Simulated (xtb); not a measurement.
C₄H₁₂N₂Sb (SMILES C[N](C)[Sb+][N](C)C), charge +1, singlet, at a GFN2-xTB geometry; GFN1-xTB (xtb).

Input for xtb:
```
$ xtb mol.xyz --gfn 1 --chrg 1 --uhf 0 --json

# file mol.xyz
19

Sb    -0.14650279    -0.09634215     0.77214499
N     -0.06896390     1.56279240    -0.29011579
C     -0.30634974     1.71613243    -1.70596610
C      0.16489784     2.81966951     0.39192350
H     -1.05302182     2.49861114    -1.86086738
H      0.60193205     2.01726531    -2.23426893
H     -0.68699595     0.79030343    -2.12997195
H      1.08527856     3.28091522     0.02455244
H     -0.65846276     3.51339165     0.20895256
H      0.26260304     2.66062157     1.46624827
N      0.23929888    -1.45077788    -0.60763710
C     -0.16808084    -2.82176269    -0.37514750
C      0.97826072    -1.27427496    -1.83535019
H     -0.87210739    -3.14073106    -1.14807412
H      0.69616818    -3.48859607    -0.40767951
H     -0.65393944    -2.91796951     0.59629572
H      1.76493897    -2.03044509    -1.89130198
H      0.33636957    -1.40022586    -2.71106293
H      1.44416626    -0.29237831    -1.86070476
```

Output, abridged:

```
   ID    Z sym.   atoms
    1   51 Sb     1
    2    7 N      2, 11
    3    6 C      3, 4, 12, 13
    4    1 H      5-10, 14-19

           -------------------------------------------------
          |                Calculation Setup                |
           -------------------------------------------------

           -------------------------------------------------
          |                 G F N 1 - x T B                 |
           -------------------------------------------------

          ...................................................
          :                      SETUP                      :
          :.................................................:
          :  # basis functions                  58          :
          :  # atomic orbitals                  57          :
          :  # shells                           39          :
          :  # electrons                        42          :
          :  # halogen bonds                     0          :
          :  max. iterations                   250          :
          :  Hamiltonian                  GFN1-xTB          :
          :  restarted?                      false          :
          :  GBSA solvation                  false          :
          :  PC potential                    false          :
          :  electronic temp.          300.0000000     K    :
          :  accuracy                    1.0000000          :
          :  -> integral cutoff          0.2500000E+02      :
          :  -> integral neglect         0.1000000E-07      :
          :  -> SCF convergence          0.1000000E-05 Eh   :
          :  -> wf. convergence          0.2000000E-04 e    :
          :  Broyden damping             0.4000000          :
          :  net charge                          1          :
          :  unpaired electrons                  0          :
          ...................................................

 iter      E             dE          RMSdq      gap      omega  full diag
   1    -23.5499917 -0.235500E+02  0.682E+00    1.43       0.0  T
   2    -23.5725514 -0.225597E-01  0.449E+00    1.78       1.0  T
   3    -23.3077364  0.264815E+00  0.326E+00    0.79       1.0  T
   4    -23.5856233 -0.277887E+00  0.594E-01    1.61       1.0  T
   5    -23.5913451 -0.572171E-02  0.192E-01    1.42       1.0  T
   6    -23.5920425 -0.697439E-03  0.208E-02    1.47       1.1  T
   7    -23.5920460 -0.350377E-05  0.672E-03    1.47       3.4  T
   8    -23.5920463 -0.301807E-06  0.164E-03    1.47      14.0  T
   9    -23.5920463 -0.172300E-07  0.224E-04    1.47     102.3  T
  10    -23.5920463 -0.276476E-09  0.228E-05    1.47    1007.5  T
  11    -23.5920463 -0.154756E-10  0.941E-06    1.47    2437.2  T

   *** convergence criteria satisfied after 11 iterations ***

         :::::::::::::::::::::::::::::::::::::::::::::::::::::
         ::                     SUMMARY                     ::
         :::::::::::::::::::::::::::::::::::::::::::::::::::::
         :: total energy             -23.348101072561 Eh    ::
         :: gradient norm              0.024873065940 Eh/a0 ::
         :: HOMO-LUMO gap              1.470432325328 eV    ::
         ::.................................................::
         :: SCC energy               -23.592046315192 Eh    ::
         :: -> electrostatic           0.134917087883 Eh    ::
         :: repulsion energy           0.252375271584 Eh    ::
         :: dispersion energy         -0.008430028953 Eh    ::
         :: halogen bond corr.         0.000000000000 Eh    ::
         :: add. restraining           0.000000000000 Eh    ::
         :: total charge               1.000000000000 e     ::
         :::::::::::::::::::::::::::::::::::::::::::::::::::::

           -------------------------------------------------
          |                Property Printout                |
           -------------------------------------------------

    * Orbital Energies and Occupations

         #    Occupation            Energy/Eh            Energy/eV
      -------------------------------------------------------------
         1        2.0000           -1.0952027             -29.8020
       ...           ...                  ...                  ...
         9        2.0000           -0.7231725             -19.6785
        10        2.0000           -0.7193025             -19.5732
        11        2.0000           -0.7148573             -19.4523
        12        2.0000           -0.7073781             -19.2487
        13        2.0000           -0.7063427             -19.2206
        14        2.0000           -0.6745230             -18.3547
        15        2.0000           -0.6722662             -18.2933
        16        2.0000           -0.6629340             -18.0394
        17        2.0000           -0.6565621             -17.8660
        18        2.0000           -0.6462364             -17.5850
        19        2.0000           -0.6416658             -17.4606
        20        2.0000           -0.6032460             -16.4152
        21        2.0000           -0.5679261             -15.4541 (HOMO)
        22                         -0.5138887             -13.9836 (LUMO)
        23                         -0.4052106             -11.0263
        24                         -0.3824583             -10.4072
        25                         -0.3279706              -8.9245
        26                         -0.3135581              -8.5323
        27                         -0.2998702              -8.1599
        28                         -0.2968850              -8.0787
        29                         -0.2829741              -7.7001
        30                         -0.2591223              -7.0511
        31                         -0.2252551              -6.1295
        32                         -0.2234422              -6.0802
       ...                                ...                  ...
        57                          0.4116696              11.2021
      -------------------------------------------------------------
                  HL-Gap            0.0540374 Eh            1.4704 eV
             Fermi-level           -0.5409074 Eh          -14.7188 eV

  Mulliken/CM5 charges         n(s)   n(p)   n(d)
     1Sb    0.59671  0.78570   1.959  2.342  0.102
     2N    -0.27514 -0.56630   1.512  3.763  0.000
     3C     0.05545 -0.03313   0.997  2.947  0.000
     4C     0.05799 -0.03060   1.000  2.942  0.000
     5H     0.06931  0.13141   0.931  0.000  0.000
     6H     0.06072  0.12169   0.939  0.000  0.000
     7H     0.04780  0.11317   0.952  0.000  0.000
     8H     0.06796  0.12916   0.932  0.000  0.000
     9H     0.06555  0.12686   0.934  0.000  0.000
    10H     0.05201  0.11488   0.948  0.000  0.000
    11N    -0.27514 -0.56630   1.512  3.763  0.000
    12C     0.05799 -0.03060   1.000  2.942  0.000
    13C     0.05545 -0.03313   0.997  2.947  0.000
    14H     0.06796  0.12916   0.932  0.000  0.000
    15H     0.06555  0.12686   0.934  0.000  0.000
    16H     0.05201  0.11488   0.948  0.000  0.000
    17H     0.06931  0.13141   0.931  0.000  0.000
    18H     0.06072  0.12169   0.939  0.000  0.000
    19H     0.04780  0.11317   0.952  0.000  0.000

Wiberg/Mayer (AO) data.
largest (>0.10) Wiberg bond orders for each atom

 ---------------------------------------------------------------------------
     #   Z sym  total        # sym  WBO       # sym  WBO       # sym  WBO
 ---------------------------------------------------------------------------
     1  51 Sb   2.943 --     2 N    1.331    11 N    1.331
     2   7 N    3.441 --     1 Sb   1.331     3 C    0.965     4 C    0.964
                            11 N    0.142
     3   6 C    3.947 --     7 H    0.981     6 H    0.972     5 H    0.968
                             2 N    0.965
     4   6 C    3.945 --     9 H    0.977    10 H    0.971     8 H    0.969
                             2 N    0.964
     5   1 H    0.999 --     3 C    0.968
     6   1 H    1.002 --     3 C    0.972
     7   1 H    1.003 --     3 C    0.981
     8   1 H    0.999 --     4 C    0.969
     9   1 H    0.999 --     4 C    0.977
    10   1 H    0.998 --     4 C    0.971
    11   7 N    3.441 --     1 Sb   1.331    13 C    0.965    12 C    0.964
                             2 N    0.142
    12   6 C    3.945 --    15 H    0.977    16 H    0.971    14 H    0.969
                            11 N    0.964
    13   6 C    3.947 --    19 H    0.981    18 H    0.972    17 H    0.968
                            11 N    0.965
    14   1 H    0.999 --    12 C    0.969
    15   1 H    0.999 --    12 C    0.977
    16   1 H    0.998 --    12 C    0.971
    17   1 H    0.999 --    13 C    0.968
    18   1 H    1.002 --    13 C    0.972
    19   1 H    1.003 --    13 C    0.981
 ---------------------------------------------------------------------------

Topologies differ in total number of bonds
Writing topology from bond orders to xtbtopo.mol

 dipole moment from electron density (au)
     X       Y       Z
   0.0667   0.0438  -0.3514  total (Debye):    0.916

           -------------------------------------------------
          | TOTAL ENERGY              -23.348101072561 Eh   |
          | GRADIENT NORM               0.024873065940 Eh/α |
          | HOMO-LUMO GAP               1.470432325328 eV   |
           -------------------------------------------------

normal termination of xtb
```
